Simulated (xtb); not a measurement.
F3La (SMILES [F][La]([F])[F]), singlet, geometry from GFN2-xTB (such geometries of metal compounds can be far from the true shape).

Input for xtb:
```
$ xtb mol.xyz --gfn 2 --etemp 3000 --json

# file mol.xyz
4

La     0.03101627    -0.05651823    -0.13480663
F     -1.70864996    -0.89419144     0.33144867
F     -0.05107305     1.90142145    -0.45924858
F      1.56328666    -0.64928125     0.98157523
```

**Question.** What is the computed dipole moment (xtb 6.7.1 with GFN2-xTB)?

**Answer.** 3.66 D

**Question.** Give the partial charges in atom order at the level GFN2-xTB.

**Answer.** La1 0.84, F2 -0.28, F3 -0.28, F4 -0.28

**Question.** Estimate the HOMO-LUMO gap that GFN2-xTB returns for this input.

**Answer.** 2.70 eV

**Question.** Estimate the total energy (a free energy at this electronic temperature) that GFN2-xTB returns for this input.

**Answer.** -15.5782 Eh
